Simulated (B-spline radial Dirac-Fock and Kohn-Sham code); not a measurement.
**Widths and yields of inner-shell holes in Fr³⁺**

System: francium as Fr³⁺, configuration [Xe] 4f14 5d10 6s2 6p4.

Calculated with a B-spline atomic structure program, using one-electron (LDA, Dirac) transition rates at Dirac-Fock energies.

Partial widths are in eV. Coster-Kronig decay leaves a hole in the same principal shell; its rates are the weakest part of the model, often 1.5 to 2.5 times too large and more for N holes. Holes without an open Auger channel, or with an unreliable SCF state, are not listed.

```tsv
hole	radiative	Auger	Coster-Kronig	total	fluorescence yield	lifetime (fs)
K	72.4	1.88	0	74.3	0.975	0.00886
L1	1.84	2.16	11.2	15.2	0.121	0.0432
L2	3.19	3.05	0.816	7.06	0.452	0.0933
L3	2.74	4.30	0	7.04	0.389	0.0935
M1	0.0805	1.48	17.5	19.1	0.00422	0.0345
M2	0.0892	1.59	12.3	14.0	0.00638	0.0471
M3	0.0977	2.12	8.59	10.8	0.00904	0.0609
M4	0.123	2.88	0.192	3.20	0.0384	0.206
M5	0.115	3.06	0	3.17	0.0361	0.207
N1	0.00395	0.333	13.0	13.4	0.000295	0.0492
N2	0.00538	0.353	12.8	13.2	0.000409	0.0500
N3	0.00374	0.394	8.19	8.59	0.000436	0.0766
N4	0.00294	0.510	5.82	6.34	0.000464	0.104
N5	0.00236	0.582	5.33	5.92	0.000399	0.111
N6	5.93e-05	0.0958	0	0.0958	0.000619	6.87
N7	5.44e-05	0.0775	0	0.0776	0.000701	8.48
```
